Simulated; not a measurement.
Values are calculated unless marked as measured or tabulated.
Polarisability of neutral iridium, [Xe] 4f14 5d7 6s2, at imaginary frequency. Code: a radial shooting solver on a logarithmic mesh with Libxc functionals. Model: scalar-relativistic Kohn-Sham, PBE, spin-unpolarised, spherical densities, finite nucleus; Fermi nuclear charge, rms radius 5.4032 fm. Response by self-consistent Sternheimer equations with the Hartree and adiabatic LDA kernel, the relativistic mass of each level held fixed and spin-orbit coupling left out.

| w (hartree) | alpha1(iw) (bohr^3) |
|---|---|
| 0.00266 | 46.12 |
| 0.0143 | 45.98 |
| 0.0360 | 45.25 |
| 0.0697 | 43.06 |
| 0.118 | 38.52 |
| 0.186 | 31.69 |
| 0.280 | 23.95 |
| 0.413 | 16.98 |
| 0.605 | 11.51 |
| 0.892 | 7.463 |
| 1.35 | 4.542 |
| 2.12 | 2.499 |
| 3.59 | 1.174 |
| 6.94 | 0.4348 |
| 17.5 | 0.1046 |

Static values: alpha1 = 46.12 bohr^3 (6.834 angstrom^3; uncoupled 94.72). C6 = 503.4, triple-dipole C9 = 15960 atomic units. One-pole (London) frequency 4 C6 / (3 alpha1^2) = 0.316 hartree, against 0.233 for minus the highest occupied eigenvalue. Recommended static value: 54 bohr^3 (Schwerdtfeger and Nagle, 2023 table).

Beside tabulated values, note that spin-unpolarised runs miss the spin-polarisation part of the exchange energy of open shells.

The calculation behind this took 1.9 s of wall time on one thread (processor not recorded).
